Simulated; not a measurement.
Values are calculated unless marked as measured or tabulated.
Rn III, configuration [Xe] 4f14 5d9.75 6s2 6p4 7s0.25 (fractional occupations, a model configuration). Level of theory: scalar-relativistic Kohn-Sham, B86b exchange with PBE correlation, spin-polarised, spherical densities, finite nucleus; open shells are filled with parallel spins first (spin-orbit coupling, left out, can overturn this in heavy ions); Fermi nuclear charge, rms radius 5.6915 fm (a radial shooting solver on a logarithmic mesh with Libxc functionals).

Radial electron density D(r) = 4 pi r^2 rho(r):

```
   r/bohr * D(r) (the largest magnitude, 164, reaches the edge; | marks zero)
 0.001099 |     *
 0.001513 |        *
 0.002083 |             *
 0.002869 |                   *
  0.00392 |                         *
 0.005398 |                                 *
 0.007433 |                                      *
  0.01016 |                                        *
  0.01398 |                                     *
  0.01926 |                                   *
  0.02652 |                                       *
  0.03623 |                                                  *
   0.0499 |                                                      *
  0.06872 |                                             *
  0.09388 |                                            *
   0.1293 |                                                    *
    0.178 |                                       *
   0.2452 |                              *
   0.3349 |                                   *
   0.4613 |                      *
   0.6352 |           *
   0.8678 |        *
    1.195 |    *
    1.646 | *
    2.266 |*
    3.096 *
    4.264 *
    5.872 *
    8.022 *
```

D(r) has 4 maxima, at r = 0.00976, 0.0464, 0.129, 0.327 bohr, and minima at 0.0193, 0.0826, 0.232 bohr, inside which lie 1.87, 10.94, 30.04 electrons.

Time and hardware: the calculation behind this took 0.28 s on one thread (processor not recorded).
